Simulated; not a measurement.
Species: Ds. Configuration: [Rn] 5f14 6d9 7s1 (a chosen configuration; the ground configuration is not known).

Calculated with a radial shooting solver on a logarithmic mesh with Libxc functionals: scalar-relativistic Kohn-Sham, r2SCAN, spin-unpolarised, spherical densities, finite nucleus; meta-GGA in the generalised Kohn-Sham scheme; Fermi nuclear charge, rms radius 6.05 fm (estimated from 0.836 A^(1/3) + 0.57 fm).

Energy parts (eV):
part                       energy
total                 -1215805.31
kinetic                1584236.54
electron-nucleus      -3218208.60
Hartree                 436093.94
exchange-correlation    -17927.19

Orbitals (lengths in bohr, moments of r in powers of bohr; <r^-3> diverges for s and p1/2):
orbital  occ.  eigenvalue (eV)  <r^-3>
1s          2        -183101.6       -
2s          2        -36979.84       -
2p          6        -28144.67  106500
3s          2        -9873.715       -
3p          6        -7504.781   27840
3d         10        -6005.223    2503
4s          2        -2793.952       -
4p          6        -2025.417    8027
4d         10        -1451.995   679.6
4f         14        -912.1990   158.8
5s          2        -706.3499       -
5p          6        -454.1433    2224
5d         10        -247.0711   165.9
5f         14         -56.5108   27.28
6s          2        -119.6974       -
6p          6         -53.9359   414.9
6d          9          -5.8393   15.14
7s          1          -8.0852       -

The highest occupied level is 6d at -5.839 eV. The electron density at the nucleus is 3.361e+07 e/bohr^3 (large components only).

Run on one thread of a shared host, so times are rough (Arm Neoverse N1): 0.23 s of CPU time, 0.23 s wall, 11 iterations on 2440 mesh points.
